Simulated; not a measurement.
Consider the formal exchange of groups at the Al–O bond: `CC[O][Al]([F])[F]` + `C=CCC#N` → `C=C[CH2][Al]([F])[F]` + `CCOC#N`.

Isolated molecules relaxed with PBE0-D4/def2-TZVP; ΔE leaves out vibrations. CCSD(T)/CBS is the MP2 limit (def2-TZVPP, def2-QZVPP) plus CCSD(T) − MP2 in def2-TZVPP, frozen cores. Functionals use def2-TZVPP. B3LYP here is the variant with VWN-RPA as its local correlation; programs differ in this. Each species was taken in one conformer, which may not be the lowest.

CCSD(T)/CBS gives +1.93 eV.

**Question.** Another level gave +1.68 eV. Which?
A. PBE0-D4/def2-TZVPP
B. ωB97M-V/def2-TZVPP
C. B3LYP/def2-TZVPP
D. PBE-D4/def2-TZVPP

**Answer.** A. PBE0-D4 1.68, B3LYP 1.85, ωB97M-V 1.81, PBE-D4 1.58 eV.

Largest T1 diagnostic among the species: 0.013.

From PBE to PBE0 (25 % exact exchange), in def2-TZVPP and without D4, ΔE moves by +0.10 eV. In def2-TZVPP, CCSD(T) changes the Hartree–Fock value by −0.19 eV (the triples alone add −0.07 eV) and MP2 changes it by −0.16 eV.

CCSD(T)/CBS has its own doubt, a few kJ/mol and more with outer-core shells, so smaller differences from it don't rank the levels.

Wall times of runs on species here (10 to 11 atoms): PBE-D4/def2-TZVPP single point (4 runs), 1.2 to 3.5 s each; CCSD(T)/def2-TZVPP single point (4 runs), 45 s to 3.5 min each. They ran on 2 to 4 threads of AMD EPYC 9R45 or Arm Neoverse V2 (where recorded). Some hosts were shared, so the times are rough. The program was a development build.
